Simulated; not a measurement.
`C[SiH2]C1=C(F)C1` + H₂O → `OC1=C(F)C1` + `C[SiH3]` at 700 K and 1 bar (formal hydrolysis of a C–Si bond).

Computed with an electronic-structure code on PBE0-D4/def2-TZVP structures; ΔE is electronic, products minus reactants. CCSD(T)/CBS adds triple-zeta CCSD(T) − MP2 to the extrapolated MP2 energy (def2 sets, frozen cores). This one scheme is used for every species. Each species was taken in one conformer, which may not be the lowest.

| species | CCSD(T)/CBS energy (Eh) | H − E (kJ/mol) | S (J/(mol·K)) |
| --- | --- | --- | --- |
| `C[SiH2]C1=C(F)C1` | -545.20301 | 338.7 | 508.1 |
| H₂O | -76.37941 | 80.5 | 218.4 |
| `OC1=C(F)C1` | -290.79688 | 200.9 | 382.6 |
| `C[SiH3]` | -330.73916 | 210.8 | 332.0 |

H − E and S are ideal-gas, rigid-rotor, harmonic terms from PBE0-D4/def2-TZVP, for one conformer and one mirror image of each species. 1 Eh = 2625.50 kJ/mol, R = 8.31446 J/(mol·K).

Q: By hand: ΔE, ΔH, ΔS and ΔG.

A: ΔE = (-290.79688) + (-330.73916) − (-545.20301) − (-76.37941) = 0.04638 Eh = 121.8 kJ/mol. Δ(H − E) = 200.9 + 210.8 − 338.7 − 80.5 = -7.5, so ΔH = 114.3 kJ/mol. ΔS = 382.6 + 332.0 − 508.1 − 218.4 = -11.9 J/(mol·K). ΔG = 114.3 − 700 × (-11.9)/1000 = 122.6 kJ/mol.

Q: By hand: the equilibrium constant, and the temperature at which ΔG would vanish if ΔH and ΔS stayed fixed.

A: log₁₀ K = −ΔG/(RT ln 10) = -9.1. ΔH and −TΔS have one sign here, so there is no such temperature.

The number of gas molecules stays the same, so ΔS is small and ΔH decides. A doubt of 5 kJ/mol in ΔE shifts log₁₀ K by 0.4 here. Other conformers and mirror images would add mixing entropy, several J/(mol·K) or more a flexible species. Modes under 60 cm⁻¹, often nearly free rotors, make the harmonic entropy too high. These are equilibria of isolated gas molecules and say nothing of rates. Largest T1 diagnostic: 0.012 (customary marks: 0.02 for closed shells, 0.045 for open ones).

ΔS is within the doubt of such terms, so its sign, and with it that verdict, could turn.

Wall-clock times of runs on species here (3 to 13 atoms): PBE0-D4/def2-TZVP relaxation (4 runs), 0.8 to 48 s each; PBE0-D4/def2-TZVP vibrational analysis (4 runs), 0.8 s to 4 min each. They ran on 2 to 4 threads of Arm Neoverse V2 or Intel Xeon Platinum 8259CL (where recorded). Some hosts were shared with other jobs. The program was a development build.
